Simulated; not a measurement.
The numbers below are computed, except where a source is named.
Ionisation of the einsteinium ion Es2+, [Rn] 5f11, to [Rn] 5f10 as the strength of local exchange is varied. Level of theory: Dirac Kohn-Sham, Slater X-alpha exchange (alpha = 2/3 is LDA exchange), no correlation, spin-unpolarised, spherical densities, point nucleus; open shells fill j = l - 1/2 first (a radial shooting solver on a logarithmic mesh with Libxc functionals).

alpha  E(Es2+) (hartree)  exchange (hartree)  IE (eV)  -e of the level emptied (eV)  <r> of it (bohr)
0.667        -33979.4128           -523.0784   23.688                16.597 (5f7/2)             1.179
0.881        -34147.6766           -694.5192   28.921                21.324 (5f7/2)             1.124
0.884        -34150.0417           -696.9349   28.998                21.395 (5f7/2)             1.124
0.906        -34167.3909           -714.6608   29.568                21.915 (5f7/2)             1.119
1.009        -34248.7396           -797.8944   32.306                24.434 (5f7/2)             1.096
1.014        -34252.6937           -801.9451   32.441                24.559 (5f7/2)             1.095

NIST Atomic Spectra Database: 22.7 +/- 0.4 eV (semi-empirical). The central value is not met in this range of alpha. Spin polarisation and multiplet splitting are left out, so open shells lie too high by an amount that depends on their filling.

Beside tabulated values, note that spin-unpolarised runs miss the spin-polarisation part of the exchange energy of open shells.

Timing: 12 timed runs behind this needed 0.16 to 0.17 s of wall time each (median 0.17 s), on one thread (processor not recorded).
